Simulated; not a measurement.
Bonds to the group Y in football cage [(HSn)11(YSn)O14(OH)6]2+, six-coordinate site. Gas-phase values, no solvent. Each species was relaxed from one start; no search for lower structures was made at this level. In the def2 sets, heavy atoms carry core potentials. Strings in code marks are SMILES.

The vertical electron affinity (Delta-SCF) from two functionals at the same geometries (PBE-D3(BJ)/def2-SVP), both: PBE-D3(BJ)/def2-SVP and PBE0-D3(BJ)/def2-SVP.

```tsv
species	PBE-D3(BJ)/def2-SVP (eV)	PBE0-D3(BJ)/def2-SVP (eV)
Y = methyl (football cage [(HSn)11(methylSn)O14(OH)6]2+, six-coordinate site)	6.78	6.42
Y = isopropyl (football cage [(HSn)11(isopropylSn)O14(OH)6]2+, six-coordinate site)	6.75	6.39
Y = n-butyl (football cage [(HSn)11(n-butylSn)O14(OH)6]2+, six-coordinate site)	6.74	6.38
Y = tert-butyl (football cage [(HSn)11(tert-butylSn)O14(OH)6]2+, six-coordinate site)	6.73	6.37
Y = vinyl (football cage [(HSn)11(vinylSn)O14(OH)6]2+, six-coordinate site)	6.79	6.43
Y = allyl (football cage [(HSn)11(allylSn)O14(OH)6]2+, six-coordinate site)	6.79	6.44
Y = benzyl	6.70	6.34
Y = trifluoromethyl (football cage [(HSn)11(trifluoromethylSn)O14(OH)6]2+, six-coordinate site)	6.94	6.61
```

Over these rows, drawn at random from the members with no instability flagged (it was tested for open shells, ions and some series alone), PBE minus PBE0-D3(BJ): mean +0.36 eV, from +0.34 eV to +0.36 eV.
